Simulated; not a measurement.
```yaml
crystal:
  periodic: [false, false, false]
  atoms:
    - {symbol: C, position_ang: [0.410407, 2.540103, -3.429994]}
    - {symbol: C, position_ang: [0.246304, 1.695780, -1.313203]}
    - {symbol: B, position_ang: [0.016443, 0.613085, 1.301122]}
    - {symbol: P, position_ang: [0.746893, -2.797004, 1.938072]}
    - {symbol: H, position_ang: [0.554055, 3.299299, -5.289730]}
    - {symbol: H, position_ang: [-0.379087, 1.965915, 3.063878]}
    - {symbol: H, position_ang: [-0.338395, -4.032241, -0.162918]}
    - {symbol: H, position_ang: [-1.082389, -3.393031, 3.787137]}
basis:
  gaussian: {orbitals: def2-mTZVPP}
hamiltonian: {xc: {name: rPW86-PBE}}
output: {forces: true}
```

```sh
$ dft run in.yaml --threads 2 --pin off --events-out ev --progress --plain --max-ram 4352MiB
```

It prints (some lines left out):

```
Functional definition: rPW86-PBE
1021 factors; their error is unknown
mean field evaluation 1: about -12076.3445 eV, gradient 4.9e1 eV
mean field evaluation 2: about -11711.2007 eV, gradient 1.5e2 eV
mean field evaluation 4: about -11951.6028 eV, gradient 1.6e2 eV
mean field evaluation 8: about -12090.7458 eV, gradient 6.0e-1 eV
mean field evaluation 16: about -12090.7574 eV, gradient 1.2e-1 eV
mean field evaluation 64: about -12090.7344 eV, gradient 9.0e-1 eV
mean field evaluation 128: about -12090.7123 eV, gradient 5.8e-1 eV
mean field evaluation 160: about -12090.7366 eV, gradient 8.6e-2 eV
mean field -12090.75741235 eV, -444.3271394942 hartree, gradient 3.0e-6 eV, S^2 0.000000; 8 other end points of the search recorded, 0 dependent functions left out
reference -12090.75755430 eV, -444.3271447108 hartree; 18, 18 occupied and 86, 86 virtual orbitals, 1021 factors
Total energy: -12090.75755430 eV, -444.3271447108 hartree
Atom 0 at     0.410407     2.540103    -3.429994 Å, force    -0.286445     0.501771     1.345153 eV/Å
Atom 1 at     0.246304     1.695780    -1.313203 Å, force     0.375271     0.161495    -2.797514 eV/Å
Atom 2 at     0.016443     0.613085     1.301122 Å, force    -0.284783     1.386762     1.079059 eV/Å
Atom 3 at     0.746893    -2.797004     1.938072 Å, force    -2.277889    -0.864154    -0.316587 eV/Å
Atom 4 at     0.554055     3.299299    -5.289730 Å, force    -0.093035    -1.273184     2.121441 eV/Å
Atom 5 at    -0.379087     1.965915     3.063878 Å, force     0.375673    -1.371009    -1.611314 eV/Å
Atom 6 at    -0.338395    -4.032241    -0.162918 Å, force     0.799663     0.984039     1.681898 eV/Å
Atom 7 at    -1.082389    -3.393031     3.787137 Å, force     1.391544     0.474279    -1.502135 eV/Å
Dipole moment:     0.125876    -0.104334    -0.084730 e Å
```

Q: What is wrong with this run?

A: The coordinates are in bohr but typed as ångström. Self-consistency was reached. The result belongs to that input, not to the molecule as meant.
